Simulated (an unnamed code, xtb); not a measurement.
## Ligand exchange: HBr + GeH3Cl → HCl + GeH3Br

Species: HBr (hydrogen bromide), singlet; GeH3Cl (chlorogermane) `[Cl][GeH3]`, singlet; HCl (hydrogen chloride), singlet; GeH3Br `[GeH3][Br]`, singlet. The partners trade Br for Cl: H–Br and Ge–Cl bonds give way to H–Cl and Ge–Br.

Shapes, held fixed at every level: PBE0-D4/def2-TZVP. Programs: unnamed code, xtb 6.7.1. The zero-point and thermal change to 298 K, harmonic and unscaled (PBE0-D4/def2-TZVP), is +1.3 kJ/mol.

(1) Estimate ΔH(298 K) of this reaction.

Answers

(1) The highest level, CCSD(T)/def2-TZVPP, gives ΔH(298 K) = -7.9 kJ/mol; the levels span -8.3 to +1.3. They disagree on the sign: 1 of 9 are positive. The column of differences is taken from that level and isn't an error. No measured value is set beside it here. Relativity is left out for Br, Ge. Outer-core shells of Br, Ge are correlated, in sets that cover them unevenly. Core time is wall time times threads, on shared x86 and Arm servers, and rough.

```csv
level,kind,ΔH(298 K) (kJ/mol),less CCSD(T)/def2-TZVPP,core time (sum over the molecules)
GFN0-xTB,semi-empirical,+1.3,+9.2,–
HF/def2-SVP,Hartree–Fock,-2.9,+5.0,–
SPW92/def2-TZVPP,LDA,-7.3,+0.6,3.9 s
BHLYP-D4/def2-TZVPP,global hybrid,-8.3,-0.4,7.3 s
wB97M-V/def2-TZVPP,range-separated hybrid,-7.3,+0.6,26 s
B2PLYP/def2-TZVPP,double hybrid,-7.2,+0.7,12 s
MP2/def2-SVP,perturbation theory,-7.0,+0.9,–
CCSD(T)/def2-SVP,coupled cluster or CI,-4.7,+3.2,7 s
CCSD(T)/def2-TZVPP,coupled cluster or CI,-7.9,0.0,49 s
```

Run times: 40 timed runs behind this, on 1 to 4 threads of various AMD EPYC, Arm Neoverse and Intel Xeon processors (where recorded). Among them: PBE0-D4/def2-TZVP vibrational analysis in the unnamed code (4 runs, 2 to 5 atoms), 1.5 to 21 s each on 2 to 4 threads. Some hosts were shared, and the unnamed code was a development build.
